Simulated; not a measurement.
The einsteinium ion Es19+, configuration [Hg]. Calculated with a radial shooting solver on a logarithmic mesh with Libxc functionals: non-relativistic Kohn-Sham, TPSS, spin-polarised, spherical densities, point nucleus; meta-GGA in the generalised Kohn-Sham scheme; relativity is left out, which matters for an element this heavy.

Unscreened Slater integrals over Kohn-Sham orbitals (cm^-1). They are taken over the spin-up orbitals.

integral    value
F0(6s,6s)  168170
F0(6s,5d)  197480
G2(6s,5d)   22844
F0(6s,5p)  199740
G1(6s,5p)   18388
F0(5d,5d)  278460
F2(5d,5d)  148690
F4(5d,5d)  102610
F0(5d,5p)  286030
F2(5d,5p)  153270
G1(5d,5p)  194630
G3(5d,5p)  124420
F0(5p,5p)  294480
F2(5p,5p)  159640

The calculation behind this took 0.24 s (wall time) on one thread (processor not recorded).
